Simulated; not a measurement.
The numbers below are computed, except where a source is named.
Species: Nb IV. Configuration: [Ar] 3d10 4s1 4p6 4d2 5s1 (not the ground configuration).

Level of theory: Dirac Kohn-Sham, HCTH/407, spin-unpolarised, spherical densities, finite nucleus; open shells fill j = l - 1/2 first; Fermi nuclear charge, rms radius 4.324 fm (a radial shooting solver on a logarithmic mesh with Libxc functionals).

Energy parts (Ry):
part                        energy
total                  -7636.87916
kinetic                 7904.10624
electron-nucleus      -18333.26793
Hartree                 3032.56372
exchange-correlation    -240.28118

Orbitals (lengths in bohr, moments of r in powers of bohr; <r^-3> diverges for s and p1/2; r(90%) holds 90 % of the orbital's charge):
orbital	occ.	eigenvalue (Ry)	<r^4>	<r^2>	r(90%)	<r^-3>
1s1/2	2	-1384.305	8.002e-06	0.001759	0.0647	-
2s1/2	2	-196.5508	0.001491	0.02939	0.244	-
2p1/2	2	-180.7670	0.0009935	0.02222	0.220	-
2p3/2	4	-173.7258	0.001106	0.02360	0.226	2212
3s1/2	2	-35.38571	0.07812	0.2243	0.654	-
3p1/2	2	-29.42051	0.08155	0.2231	0.662	-
3p3/2	4	-28.27454	0.08925	0.2336	0.677	364.5
3d3/2	4	-17.72173	0.09573	0.2215	0.687	52.68
3d5/2	6	-17.50709	0.09858	0.2249	0.692	50.34
4s1/2	1	-7.07551	3.081	1.439	1.63	-
4p1/2	2	-5.36624	4.464	1.704	1.80	-
4p3/2	4	-5.19533	4.845	1.776	1.83	54.62
4d3/2	2	-2.63699	14.90	2.959	2.43	5.100
4d5/2	0	-2.61664	15.28	2.996	2.45	4.871
5s1/2	1	-2.03771	97.92	8.269	3.89	-
5p1/2	0	-1.61804	166.4	10.80	4.45	-
5p3/2	0	-1.59004	176.8	11.16	4.51	8.982
5d3/2	0	-1.01514	510.0	19.03	5.84	0.9040
5d5/2	0	-1.01152	516.2	19.14	5.86	0.8713
6s1/2	0	-0.93167	1114	28.37	7.08	-
4f5/2	0	-0.84761	383.8	15.33	5.53	0.08386
4f7/2	0	-0.84746	384.2	15.34	5.53	0.08359

The highest occupied level is 5s1/2 at -27.724 eV. The configuration is held as typed, so some empty levels lie below it. Summed over all electrons, <r^2> = 30.40 bohr^2, which gives a Langevin (diamagnetic) susceptibility term of -24.1 x 10^-6 cm^3/mol. The electron density at the nucleus is 8.223e+04 e/bohr^3.

Cost: the run behind this took 0.15 s of wall time on one thread (processor not recorded).
